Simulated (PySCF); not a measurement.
## `B[C@H]1OC(=C)C[C@@H]1Cl`, C$_{5}$H$_{8}$BClO

Geometry:
```json
{"atom": "B1", "x (Å)": "-1.612", "y (Å)": "1.889", "z (Å)": "-0.691"}
{"atom": "C2", "x (Å)": "-0.614", "y (Å)": "0.672", "z (Å)": "-0.662"}
{"atom": "O3", "x (Å)": "0.679", "y (Å)": "0.961", "z (Å)": "-0.129"}
{"atom": "C4", "x (Å)": "1.244", "y (Å)": "-0.171", "z (Å)": "0.384"}
{"atom": "C5", "x (Å)": "2.471", "y (Å)": "-0.195", "z (Å)": "0.881"}
{"atom": "C6", "x (Å)": "0.276", "y (Å)": "-1.328", "z (Å)": "0.308"}
{"atom": "C7", "x (Å)": "-1.050", "y (Å)": "-0.611", "z (Å)": "0.077"}
{"atom": "Cl8", "x (Å)": "-2.211", "y (Å)": "-1.561", "z (Å)": "-0.869"}
{"atom": "H9", "x (Å)": "-1.217", "y (Å)": "2.966", "z (Å)": "-0.497"}
{"atom": "H10", "x (Å)": "-2.729", "y (Å)": "1.674", "z (Å)": "-0.946"}
{"atom": "H11", "x (Å)": "-0.478", "y (Å)": "0.393", "z (Å)": "-1.728"}
{"atom": "H12", "x (Å)": "3.086", "y (Å)": "0.685", "z (Å)": "0.884"}
{"atom": "H13", "x (Å)": "2.879", "y (Å)": "-1.098", "z (Å)": "1.292"}
{"atom": "H14", "x (Å)": "0.520", "y (Å)": "-1.966", "z (Å)": "-0.546"}
{"atom": "H15", "x (Å)": "0.286", "y (Å)": "-1.935", "z (Å)": "1.210"}
{"atom": "H16", "x (Å)": "-1.538", "y (Å)": "-0.365", "z (Å)": "1.023"}
```

The calculation used TDDFT PBE0/def2-SVPD circular dichroism and optical rotation, one conformer, gas phase (PySCF). Geometry: GFN2-xTB.

States above about 6.6 eV (minus the energy of the highest occupied orbital) lie near or above the ionisation threshold and depend on the basis.

Stereocentres: C2 R, C7 S.

(1) Give the optical rotatory dispersion at 633, 589.3, 546, 436, 405, 365 nm.

## Answers

(1) [α] in deg dm⁻¹ (g/mL)⁻¹:
```csv
λ (nm),origin-invariant length gauge,modified velocity gauge,length gauge (centre of mass),isotropic polarisability (au)
633,+50.3,+35.3,+50.9,92.0
589.3,+57.1,+39.0,+57.8,92.4
546,+64.7,+42.3,+65.5,92.9
436,+71.5,+23.5,+72.8,95.1
405,+43.3,-24.2,+44.6,96.2
365,-196.8,-336.8,-195.9,98.4
```

The shortest wavelength is close to the first absorption, where this undamped response comes out too large.

Where the gauges differ in sign the basis doesn't settle the rotation.

And for the mirror image at 589.3 nm?

-57.1 deg dm⁻¹ (g/mL)⁻¹ (origin-invariant length gauge): the same size and the opposite sign.

What is the molar rotation [Φ] = [α]·M/100 of the geometry above at 589.3 nm?

With M = 130.38 g/mol, +74.4 deg cm² dmol⁻¹ (origin-invariant length gauge).

The first excitation lies at 3.73 eV (333 nm) with R = -2.1 × 10⁻⁴⁰ esu² cm² (velocity form).

Cost: the PySCF run behind this (16 atoms in its input) needed 91 s on one thread of Arm Neoverse V2, with a peak memory of 0.99 GiB. The host was shared, so the time is rough.
